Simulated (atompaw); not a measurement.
**PBE PAW (atompaw) dataset for oxygen, scalar-relativistic all-electron reference.**

atompaw 4.2.0.5 input, output lines left out:

```
O 8
GGA-PBE scalarrelativistic loggrid 1500 logderivrange -40 5 451
2 2 0 0 0 0
2 0 1
2 1 5
0 0 0
v
v
v
2
1.85 1.50 1.35 1.75
n
y
1.1
n
y
0.45
n
bloechl sinc
3 0 ultrasoft
```

All-electron outer shells of the reference configuration (PBE, scalar-relativistic, ld1.x):

| shell | level (eV) | outermost node (bohr) | outermost maximum (bohr) |
| --- | --- | --- | --- |
| 1s | -515.42 | – | 0.13 |
| 2s | -24.42 | 0.28 | 0.87 |
| 2p | -9.45 | – | 0.82 |

Results:

| Quantity | Value |
| --- | --- |
| Cutoffs needed | 60 Ry and 80 Ry (the cutoffs (Ry, on a coarse ladder) from which the occupation-weighted sum of valence levels, in a spherical-Bessel basis at the reference potential, stays within 10 and 1 mRy of its value at 400 Ry) |
| Ghost test | no extra level below or beside the all-electron valence levels (s, p, d, f tested) (spherical-Bessel basis up to 400 Ry, 20 bohr box) |
| Lowest eigenvalue of the overlap operator | 1.00 (s channel) |
| Overlap eigenvalues printed by atompaw (projector basis) | 0.491, 4.94, 5.94, 9.8, 2.32e+04 |
| Share of each valence orbital outside the PAW sphere | 1s 0 %, 2s 9 %, 2p 17 % |

Generation and tests took about 1.2 s on one core of a shared server CPU.
